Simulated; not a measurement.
Consider the redistribution: `O[SiH](S)Cl` + `CN[SiH2][SiH3]` → `O[SiH2]S` + `CN[SiH]([SiH3])Cl`.

Program: an electronic-structure code. Geometries: PBE0-D4/def2-TZVP. ΔE: electronic, gas phase. CCSD(T)/CBS is the MP2 limit (def2-TZVPP, def2-QZVPP) plus CCSD(T) − MP2 in def2-TZVPP, frozen cores. DFT in def2-TZVPP. One conformer a species, not always the lowest.

```csv
level,ΔE (kJ/mol)
r2SCAN,-9.8
HF/def2-SVP,-13.5
```

**Question.** What does CCSD(T)/CBS give? (Estimate.)

**Answer.** The calculation gave: -12.8 kJ/mol. The listed levels differ from it by 3.0, -0.7 kJ/mol.

Largest T1 diagnostic among the species: 0.012.

Leaving LDA and LC-ωPBE aside and taking each functional with its dispersion term where it has one, the values, not all of them listed here, spread over 5.6 kJ/mol, from BHLYP-D4 to B97M-V.

CCSD(T)/CBS has its own doubt, a few kJ/mol and more with outer-core shells, so smaller differences from it don't rank the levels.

Wall-clock times of runs on species here: PBE0-D4/def2-TZVP vibrational analysis (4 runs), 86 s to 6.6 min each. They ran on 2 to 4 threads of AMD EPYC 7571 or Arm Neoverse V1 (where recorded). Some shared hosts; development build.
